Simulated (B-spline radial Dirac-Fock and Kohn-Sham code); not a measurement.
**Pu 5d3/2: cross section and angular parameters**

System: the free plutonium atom in the configuration [Rn] 5f6 7s2; threshold 113.0 eV (tabulated edge). The computed values come from a radial finite-basis atomic code: Dirac-Hartree-Slater photoionisation with a Latter tail; cross sections with all multipoles, angular parameters from the dipole term and its interference with E2.

For linearly polarised light dσ/dΩ = σ/(4π) [1 + β P₂(cos θ) + (δ + γ cos²θ) sin θ cos φ], with θ from the polarisation vector and φ the angle between the beam and the projection of the electron momentum on the plane normal to the polarisation.

```csv
hν (eV),σ (kb),β,γ,δ
137,1730,0.489,-0.001,-0.011
150,1200,0.993,-0.065,-0.016
168,714,1.444,-0.254,0.001
188,415,1.695,-0.376,0.041
249,?,?,?,?
252,124,0.839,0.486,-0.046
321,84.4,-0.645,0.201,-0.038
325,84.1,-0.682,0.170,-0.032
326,84.0,-0.690,0.162,-0.030
400,85.1,-0.754,-0.123,0.066
579,85.3,-0.083,0.069,0.088
837,69.0,0.482,0.226,0.040
1310,41.7,0.933,0.134,0.003
1470,35.3,1.018,0.089,0.000
2000,21.5,1.200,-0.015,0.002
2140,19.1,1.232,-0.029,0.005
2370,15.9,1.276,-0.042,0.008
2430,15.2,1.285,-0.044,0.010
2984.4,10.1,1.354,-0.029,0.020
5650,2.40,1.448,0.370,0.061
6000,2.06,1.449,0.434,0.066
6650,1.59,1.447,0.555,0.074
6810,1.49,1.446,0.584,0.076
8760,0.759,1.425,0.930,0.098
9251.7,0.652,1.418,1.013,0.103
```

Question: Give the values at 249 eV.

Answer: σ = 128 kb, β = 0.922, γ = 0.460, δ = -0.039.
